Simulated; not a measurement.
Reactions of CH$_{5}$ClSSi, SMILES `S[SiH2]CCl`.

Isolated molecules relaxed with PBE0-D4/def2-TZVP; ΔE leaves out vibrations. CBS: MP2 limit from def2 TZ/QZ plus the TZ coupled-cluster correction, frozen cores. This one scheme is used for every species. Elements past krypton have def2 core potentials. For Ge, Te outer-core shells are correlated without core-valence functions, which leaves a few kJ/mol of doubt a bond. Scalar relativity is left out up to krypton. One conformer a species, not always the lowest. Close contacts that the SMILES don't draw, and that count in the energies: S···B 2.35 Å in `CB(C)CS`.

Q: Order these by ΔE at CCSD(T)/CBS, lowest first. (Estimate.)
A. `S[SiH2]CCl` → `CCl` + `[SiH]S`
B. `S[SiH2]CCl` + `CB(C)C[SiH3]` → `[SiH3][SiH2]CCl` + `CB(C)CS`
C. `S[SiH2]CCl` + `OCS` → `OCS[SiH2]S` + `CCl`
D. `S[SiH2]CCl` + PH₃ → `P[SiH2]CCl` + H₂S
E. `S[SiH2]CCl` + `OCF` → `OC(F)[SiH2]S` + `CCl`
F. `S[SiH2]CCl` + H₂Te → `S[SiH2][TeH]` + `CCl`
G. `S[SiH2]CCl` + `[SH][Ge]([Cl])([Cl])[Cl]` → `ClC[SiH2]Cl` + `[SH][Ge]([SH])([Cl])[Cl]`

A: C (-80.1 kJ/mol), F (-67.7 kJ/mol), G (-22.4 kJ/mol), E (+16.4 kJ/mol), D (+38.2 kJ/mol), B (+118.5 kJ/mol), A (+158.5 kJ/mol).

Largest T1 diagnostic: 0.016, for `[SiH]S`.

Wall times of runs on species here (3 to 16 atoms): PBE0-D4/def2-TZVP relaxation (18 runs), 0.6 s to 2.2 min each; PBE0-D4/def2-TZVP vibrational analysis (14 runs), 1.5 s to 4.9 min each. They ran on 2 to 4 threads of various Arm Neoverse and Intel Xeon processors (where recorded). Some hosts were shared, and the program was a development build.
